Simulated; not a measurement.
All-electron atom: Rf2+ in [Rn] 5f14 7s1 7p1 (not the ground configuration). Calculated with a radial shooting solver on a logarithmic mesh with Libxc functionals: scalar-relativistic Kohn-Sham, PBEsol, spin-polarised, spherical densities, finite nucleus; open shells are filled with parallel spins first (spin-orbit coupling, left out, can overturn this in heavy ions); Fermi nuclear charge, rms radius 5.95 fm (estimated from 0.836 A^(1/3) + 0.57 fm).

Unscreened Slater integrals over Kohn-Sham orbitals (eV). They are taken over the spin-up orbitals.

integral,value
"F0(7p,7p)",6.7530
"F2(7p,7p)",3.7674
"F0(7p,7s)",7.4824
"G1(7p,7s)",4.1449
"F0(7p,5f)",8.7061
"F2(7p,5f)",1.4436
"G2(7p,5f)",0.38274
"G4(7p,5f)",0.34245
"F0(7p,6p)",8.3959
"F2(7p,6p)",2.1962
"G0(7p,6p)",0.40052
"G2(7p,6p)",0.56140
"F0(7s,7s)",8.7387
"F0(7s,5f)",11.028
"G3(7s,5f)",0.58297
"F0(7s,6p)",10.526
"G1(7s,6p)",1.2525
"F0(5f,5f)",26.425
"F2(5f,5f)",13.178
"F4(5f,5f)",8.6475
"F6(5f,5f)",6.3690
"F0(5f,6p)",19.671
"F2(5f,6p)",8.2506
"G2(5f,6p)",4.8389
"G4(5f,6p)",3.6528
"F0(6p,6p)",17.013
"F2(6p,6p)",9.3137

Derived for the open shells (J is the average intra-shell exchange parameter used in DFT+U). 7p: J = F2/5 = 0.7535 eV.

Timing: the run behind this took 0.35 s of wall time on one thread (processor not recorded).
